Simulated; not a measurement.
One start relaxed at several levels (unnamed code in def2-TZVP with def2 ECPs; correlated levels with the program's default frozen cores; the program runs unrestricted): RbF, multiplicity 3.

```xyz
2

Rb    -0.6026    -0.4675    -0.8084
F      0.6026     0.4675     0.8084
```
Charge 0, spin multiplicity 3.

MP2 started from a stationary point reached with r2SCANh/def2-TZVP with def2 ECPs; CCSD(T) started from a stationary point reached with r2SCANh/def2-TZVP with def2 ECPs. Bonds are judged by distance (1.2 times the sum of covalent radii, 1.32 for bridging hydrogen, 1.5 where pieces are held stiffly; atoms across a flat four-ring of two O, N, S or halogen bridges, and doubly bridged s-block atoms, are not joined).

The multiplicity alone is fixed; the levels may sit in different spatial states.

```
level                                             first stationary point  lowering from it (kcal/mol)                                  final structure  point group  lowest mode (cm⁻¹)  rough cost (core-s, shared machine)
---------  -------------------------------------------------------------  ---------------------------  -----------------------------------------------  -----------  ------------------  -----------------------------------
r2SCANh    shallow minimum of a very loose contact (lowest mode 14 cm⁻¹)                          0.0  separated Rb + F (closest contact Rb···F 4.8 Å)          C∞v                  14                                  200
CAM-B3LYP  shallow minimum of a very loose contact (lowest mode 14 cm⁻¹)                          0.0  separated Rb + F (closest contact Rb···F 4.6 Å)          C∞v                  14                                  100
MP2         shallow minimum of a very loose contact (lowest mode 5 cm⁻¹)                          0.0  separated Rb + F (closest contact Rb···F 5.9 Å)          C∞v                   5        50 (from a pre-relaxed start)
CCSD(T)     shallow minimum of a very loose contact (lowest mode 5 cm⁻¹)                          0.0  separated Rb + F (closest contact Rb···F 5.8 Å)          C∞v                   5      3000 (from a pre-relaxed start)
```

Spin–orbit coupling is left out, which matters for heavy atoms. Which piece holds the spin is not read from the run. Distances between the pieces and their soft modes are only loosely converged.
r2SCANh: At this level the state lies 107.6 kcal/mol above the end found at multiplicity 1.
r2SCANh, CAM-B3LYP: At the end point <S²> = 2.00.
CAM-B3LYP: At this level the state lies 111.1 kcal/mol above the end found at multiplicity 1.
MP2: At this level the state lies 111.8 kcal/mol above the end found at multiplicity 1.
MP2, CCSD(T): At the end point <S²> of the reference = 2.00.
CCSD(T): At this level the state lies 104.1 kcal/mol above the end found at multiplicity 1.
CCSD(T): Frozen orbitals beyond the core potentials: 1.
